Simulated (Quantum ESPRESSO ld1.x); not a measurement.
N+, 6 electrons, occupied as [He] 2s2 2p2 (the NIST ground configuration).

All-electron calculation, non-relativistic Kohn-Sham, PW91, spin-unpolarised, spherical densities, point nucleus. Program: ld1.x of Quantum ESPRESSO 7.5.

Energy parts (hartree):
part                     energy
total                  -53.9603
kinetic                 53.8118
electron-nucleus      -123.8107
Hartree                 22.2612
exchange-correlation    -6.2227

Orbitals (lengths in bohr, moments of r in powers of bohr; <r^-3> diverges for s and p1/2; r(max) is where P^2 peaks):
| orbital | occ. | eigenvalue (hartree) | <r^2> | <1/r> | <r^-3> | r(max) |
|---|---|---|---|---|---|---|
| 1s | 2 | -14.7670 | 0.07142 | 6.635 | - | 0.149 |
| 2s | 2 | -1.19418 | 1.856 | 1.163 | - | 0.990 |
| 2p | 2 | -0.76383 | 2.062 | 1.045 | 3.880 | 0.914 |

The highest occupied level is 2p at -20.785 eV. Virial ratio -V/T = 2.00276. Summed over all electrons, <r^2> = 7.978 bohr^2, which gives a Langevin (diamagnetic) susceptibility term of -6.32 x 10^-6 cm^3/mol.

Time and hardware: the run behind this took 0.57 s (wall time) on one thread (processor not recorded).
